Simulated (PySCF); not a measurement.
Isomers of C4H13AsSi, from PBE0-D3(BJ)/def2-SVP geometry optimisation, gas phase in PySCF. One conformer each, no zero-point energy, no frequencies.

**Question.** Which isomer lies lower at this level?
A. `CC(C)([AsH][SiH3])C`: A = 2579, B = 1317, C = 1102 MHz, dipole 1.38 D
B. `[CH3:1][C:2]([CH3:3])([CH3:4])[SiH2:5][AsH2:6]` with C2–Si5–As6–H 176° and 84°: A = 3392, B = 871.9, C = 832.5 MHz, dipole 1.00 D

**Answer.** B. That is `CC(C)(C)[SiH2][AsH2]`, 5.9 kcal/mol below the other.

```tsv
SMILES	mapped SMILES	E (Eh)	relative (kcal/mol)	relative (kJ/mol)	dipole (D)
CC(C)(C)[SiH2][AsH2]	[CH3:1][C:2]([CH3:3])([CH3:4])[SiH2:5][AsH2:6]	-2684.57244	0.0	0.0	1.00
CC(C)(C)[AsH][SiH3]	[CH3:1][C:2]([CH3:3])([CH3:4])[AsH:5][SiH3:6]	-2684.56303	5.9	24.7	1.38
```

As drawn, the lower has an Si–C bond, which the higher lacks.

Run times: of two timed runs behind this (PBE0-D3(BJ)/def2-SVP geometry optimisation; inputs of 19 atoms), the shorter needed 1.7 min of wall time and the longer 2.3 min, on one thread of Arm Neoverse V2 (where recorded). Some hosts were shared with other jobs.
